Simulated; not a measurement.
A set of 12 reactions (ligand exchange), with CCSD(T)/CBS values in kJ/mol:

```json
{"reaction": "`FCB(Cl)O[SiH3]` + `[OH][Al]([OH])[SH]` → `[OH][Al]([SH])[O][SiH3]` + `OB(Cl)CF`", "ΔE": "-10.9"}
{"reaction": "`NBBF` + `[SH][GeH3]` → `NB[S][GeH3]` + `BF`", "ΔE": "-97.7"}
{"reaction": "`[GaH2][CH]1BO1` + `O[Si](O)(O)O` → `O[Si](O)(O)[O][GaH2]` + `B1CO1`", "ΔE": "-99.7"}
{"reaction": "`C[B](C)[GeH3]` + `OC#C[SiH3]` → `[SiH3]C#C[O][GeH3]` + `CBC`", "ΔE": "-45.2"}
{"reaction": "`C[Si](C)(C)[GaH2]` + `F[SiH2]N[SiH3]` → `F[SiH2][N]([SiH3])[GaH2]` + `C[SiH](C)C`", "ΔE": "-63.0"}
{"reaction": "`BO[SiH2]S[SiH3]` + `N[SiH3]` → `[SiH3]N[SiH3]` + `BO[SiH2]S`", "ΔE": "8.2"}
{"reaction": "`C#C[Si](F)(F)Cl` + `[SH][GeH2][Cl]` → `F[Si](F)(Cl)[S][GeH2][Cl]` + `C#C`", "ΔE": "-23.3"}
{"reaction": "`BC1=CC1` + `CCNC(C)(C)C` → `BN(CC)C(C)(C)C` + `C1=CC1`", "ΔE": "-93.3"}
{"reaction": "`COB(C)O[SiH3]` + `[OH][In]([Cl])[O][SiH3]` → `[SiH3][O][In]([Cl])[O][SiH3]` + `COB(C)O`", "ΔE": "-12.7"}
{"reaction": "`O[Si](O)(O)[O][Al]([F])[Cl]` + `C=CS` → `C=CS[Si](O)(O)O` + `[OH][Al]([F])[Cl]`", "ΔE": "79.4"}
{"reaction": "`BNC(C)C` + `C[SiH2]O` → `BO[SiH2]C` + `CC(C)N`", "ΔE": "14.3"}
{"reaction": "`COB(C)O[SiH3]` + `[CH3][Mg][OH]` → `[CH3][Mg][O][SiH3]` + `COB(C)O`", "ΔE": "-36.9"}
```

Program: an electronic-structure code. Geometries: PBE0-D4/def2-TZVP. ΔE: electronic, gas phase. CCSD(T)/CBS is the MP2 limit (def2-TZVPP, def2-QZVPP) plus CCSD(T) − MP2 in def2-TZVPP, frozen cores. This one scheme is used for every species. DFT in def2-TZVPP. B3LYP here is the variant with VWN-RPA as its local correlation; programs differ in this. Elements past krypton have def2 core potentials. For Ga, Ge, In, Mg outer-core shells are correlated without core-valence functions, which leaves a few kJ/mol of doubt a bond. Scalar relativity is left out up to krypton. Each species was taken in one conformer, which may not be the lowest. Close contacts that the SMILES don't draw, and that count in the energies: Ga···O 2.20 Å in `O[Si](O)(O)[O][GaH2]`.

(1) Give the mean, mean absolute and largest difference (level minus CCSD(T)/CBS, kJ/mol) for: r2SCAN-D4, B3LYP-D4, ωB97X-V, B2PLYP, PBE, r2SCAN, PBE0, HF/def2-TZVPP, MP2/def2-TZVPP, SCS-MP2/def2-TZVPP, CCSD(T)/def2-TZVPP, SCS-MP2/def2-QZVPP, HF/CBS(def2), CCSD/CBS(def2). (Best estimate.)

The largest T1 diagnostic in the set is 0.016, for `B1CO1` (customary mark 0.02).

CCSD(T)/CBS is a level of theory with its own doubt, and the functionals carry their triple-zeta basis error, so these figures describe this set and don't rank the functionals.

## Answers

(1) The program gave:
```tsv
level	mean	mean absolute	largest
r2SCAN-D4	1.2	3.6	13.1
B3LYP-D4	0.4	2.7	7.4
ωB97X-V	-0.7	2.2	-6.2
B2PLYP	-0.2	3.3	-11.8
PBE	5.5	8.4	19.5
r2SCAN	1.5	3.5	14.7
PBE0	3.6	5.5	15.7
HF/def2-TZVPP	-3.6	12.0	34.4
MP2/def2-TZVPP	-2.9	4.1	-11.9
SCS-MP2/def2-TZVPP	-3.3	5.2	-15.5
CCSD(T)/def2-TZVPP	-1.1	2.5	-5.5
SCS-MP2/def2-QZVPP	-2.8	4.2	-14.3
HF/CBS(def2)	-3.9	12.9	37.2
CCSD/CBS(def2)	0.1	2.0	7.0
```

Wall times of runs on species here (4 to 24 atoms): PBE0-D4/def2-TZVPP single point (46 runs), 0.3 to 18 s each on 2 to 4 threads, plus one NVIDIA H100 GPU for 8 of the runs; B3LYP-D4/def2-TZVPP single point (46 runs), 0.4 to 25 s each on 2 to 4 threads, plus one NVIDIA H100 GPU for 8 of the runs; wB97X-V/def2-TZVPP single point (46 runs), 0.8 to 36 s each on 2 to 4 threads, plus one NVIDIA H100 GPU for 8 of the runs; MP2/def2-QZVPP single point (35 runs), 3.4 to 40 s each on 2 to 4 threads, plus one NVIDIA H100 GPU for 10 of the runs; PBE0-D4/def2-TZVP relaxation (46 runs), 1.4 s to 3.7 min each on 2 to 4 threads, plus one NVIDIA H100 GPU for 11 of the runs; PBE0-D4/def2-TZVP vibrational analysis (34 runs), 2.1 s to 4.5 min each on 2 to 4 threads, plus one NVIDIA H100 GPU for 3 of the runs. They ran on various AMD EPYC, Arm Neoverse and Intel Xeon processors (where recorded). Some hosts and some GPUs were shared, so the times are rough. The program was a development build.
